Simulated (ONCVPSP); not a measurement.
## Am (Z = 95): excitation energies, all-electron against ONCV

americium, optimised norm-conserving Vanderbilt (ONCV), made with ONCVPSP 4.0.1 (PBEsol, scalar-relativistic). Core [Xe] 4f14 5d10, reference 5f7 6s2 6p6 7s1 (charge +1). Waves: 6s+7s: rc 2.30 bohr, ncon 5, nbas 9, qcut 5.1 1/bohr, 2 projectors; 6p: rc 1.70 bohr, ncon 4, nbas 9, qcut 5.7 1/bohr, 1 projector; d scattering state at 0.03 Ha: rc 2.50 bohr, ncon 3, nbas 6, qcut 3.8 1/bohr, 3 projectors, debl 3.8 Ha; 5f: rc 1.00 bohr, ncon 4, nbas 7, qcut 10.5 1/bohr, local. Local part: the f channel. Core correction: Teter function, fcfact 2, rcfact 1.75.

In the d channel the program set the typed energies aside and used 0.050, 3.850, 7.650 Ha.

Energies are relative to the spin-unpolarised reference configuration 5f7 6s2 6p6 7s1; without spin polarisation the order of configurations can differ from experiment.

Problem. Give the all-electron excitation energy and the error of the potential for: 5f7 6s2 6p6 7s2; 5f7 6s2 6p6 7s0; 5f6 6s2 6p6 7s0; 5f7 6s2 6p6 7s1.5.

Solution.

| valence configuration | charge | ΔE all-electron (eV) | error AE − PS (meV) |
| --- | --- | --- | --- |
| 5f7 6s2 6p6 7s2 | 0 | -6.419 | +4.4 |
| 5f7 6s2 6p6 7s0 | +2 | 11.801 | -11 |
| 5f6 6s2 6p6 7s0 | +3 | 34.518 | -9.2 |
| 5f7 6s2 6p6 7s1.5 | +0.5 | -3.851 | +3.0 |

Note: ghosts flagged at negative energy: s at -508.3 eV, p at -213.3 eV; GHOST(+) flagged for s at 110.1 eV, d at 182.6 eV. A true bound ghost makes a file unfit for plane-wave use.

Run time: the ONCVPSP run behind this took 7.3 s on one thread (processor not recorded).
